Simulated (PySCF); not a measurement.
Nuclear repulsion and electron count by hand

System: CCl₄, charge +1, doublet, geometry from GFN2-xTB (a state made from the parent by changing its charge; the spin is typed, not shown lowest). Level: MP2/STO-3G in PySCF. Sums are taken with unrounded values, so a last digit can differ.

Coordinates (Å):

```
atom         x         y         z
----  --------  --------  --------
Cl1    1.36639  -1.14731  -0.08255
C2     0.00000   0.00000   0.00000
Cl3    0.62363   1.67301  -0.04774
Cl4   -1.08854  -0.26952  -1.39018
Cl5   -0.90149  -0.25618   1.52047
```

Question: Work out the nuclear repulsion energy and the numbers of alpha and beta electrons.

Answer: In atomic units each pair adds Z_i Z_j / r_ij, with r in bohr (1 bohr = 0.529177 Å).
| pair | r (Å) | r (bohr) | Z_i Z_j | term (Eh) |
|---|---|---|---|---|
| Cl1-C2 | 1.7861 | 3.3752 | 102 | 30.2201 |
| Cl1-Cl3 | 2.9167 | 5.5117 | 289 | 52.4336 |
| Cl1-Cl4 | 2.9167 | 5.5117 | 289 | 52.4336 |
| Cl1-Cl5 | 2.9167 | 5.5117 | 289 | 52.4336 |
| C2-Cl3 | 1.7861 | 3.3752 | 102 | 30.2201 |
| C2-Cl4 | 1.7861 | 3.3752 | 102 | 30.2201 |
| C2-Cl5 | 1.7861 | 3.3752 | 102 | 30.2201 |
| Cl3-Cl4 | 2.9167 | 5.5117 | 289 | 52.4336 |
| Cl3-Cl5 | 2.9167 | 5.5117 | 289 | 52.4336 |
| Cl4-Cl5 | 2.9167 | 5.5117 | 289 | 52.4336 |
The sum is 435.4819 Eh; PySCF gives 435.4819 Eh. The atomic numbers add up to 74, so at charge +1 there are 73 electrons; multiplicity 2 means 1 unpaired, so 37 alpha and 36 beta.
